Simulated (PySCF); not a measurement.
NMR parameters of Ga(SeMe2)Et3

Ga(SeMe2)Et3, C8H21GaSe, point group C1.

Bonds: Ga1-Se2, Ga1-C11, Ga1-C18, Ga1-C25, Se2-C3, Se2-C4, C11-C12, C18-C19, C25-C26. C3 carries H5, H6, H7; C4 carries H8, H9, H10; C11 carries H13, H14; C12 carries H15, H16, H17; C18 carries H20, H21; C19 carries H22, H23, H24; C25 carries H27, H28; C26 carries H29, H30, H31.

GIAO calculations in PySCF on the PBE0-D3(BJ)/def2-SVP structure: isolated species, non-relativistic, equivalent atoms averaged; basis pcSseg-1 (pcSseg-2 on Ga).

(1) Give the isotropic shieldings (ppm) with B3LYP, PBE, PBE0.

(2) And the chemical shifts, against references computed in the same way?

(3) Which part of the shielding of Se2 depends on the functional?

Results:

(1) 
| atoms | environment | B3LYP | PBE | PBE0 |
| --- | --- | --- | --- | --- |
| Se2 | selenium bonded to 2 C, Ga | 1700 | 1674 | 1780 |
| Ga1 | Ga bonded to 3 C, Se | 1289 | 1249 | 1325 |
| C3/C4 | carbon bonded to Se, 3 H | 162.9 | 163.4 | 169.1 |
| C12/C19/C26 | carbon bonded to C, 3 H | 164.5 | 165.2 | 170.4 |
| C11/C18/C25 | carbon bonded to C, Ga, 2 H | 173.2 | 173.0 | 180.3 |
| H5/H6/H7/H8/H9/H10 | hydrogen on a carbon bonded to Se | 29.55 | 29.36 | 29.44 |
| H15/H16/H17/H22/H23/H24/H29/H30/H31 | hydrogen on a carbon bonded to C | 30.26 | 30.03 | 30.18 |
| H13/H14/H20/H21/H27/H28 | hydrogen on a carbon bonded to C, Ga | 31.11 | 30.78 | 31.05 |
| HOMO–LUMO gap (eV) | – | 5.74 | 4.07 | 6.17 |

(2) 
| atoms | nucleus, reference | B3LYP | PBE | PBE0 |
| --- | --- | --- | --- | --- |
| Se2 | $^{77}$Se, Me2Se | -20 | -4 | -11 |
| Ga1 | $^{71}$Ga, [Ga(H2O)6]3+ | 510 | 498 | 492 |
| C3/C4 | $^{13}$C, TMS | 16.4 | 16.6 | 15.3 |
| C12/C19/C26 | $^{13}$C, TMS | 14.8 | 14.9 | 14.0 |
| C11/C18/C25 | $^{13}$C, TMS | 6.0 | 7.1 | 4.1 |
| H5/H6/H7/H8/H9/H10 | $^{1}$H, TMS | 1.83 | 1.84 | 1.82 |
| H15/H16/H17/H22/H23/H24/H29/H30/H31 | $^{1}$H, TMS | 1.12 | 1.16 | 1.09 |
| H13/H14/H20/H21/H27/H28 | $^{1}$H, TMS | 0.28 | 0.42 | 0.22 |

(3) Diamagnetic: B3LYP 3006, PBE 3006, PBE0 3006 ppm; paramagnetic: B3LYP -1306, PBE -1331, PBE0 -1226 ppm. The diamagnetic part, set mainly by inner electrons, hardly moves; the paramagnetic part goes with low-lying magnetically allowed excitations and carries the spread.

Relativistic effects, spin–orbit coupling among them, are left out; they matter for Ga, Se and for the light atoms bonded to it.

Wall time of the runs with 31 atoms in the input: B3LYP/pcSseg-1 Ga:pcSseg-2 NMR shielding, 58 s; PBE0/pcSseg-1 Ga:pcSseg-2 NMR shielding, 70 s; PBE/pcSseg-1 Ga:pcSseg-2 NMR shielding, 71 s. They ran on 2 threads of AMD EPYC 9R45. This isn't a like-for-like benchmark. The hosts were shared with other jobs.
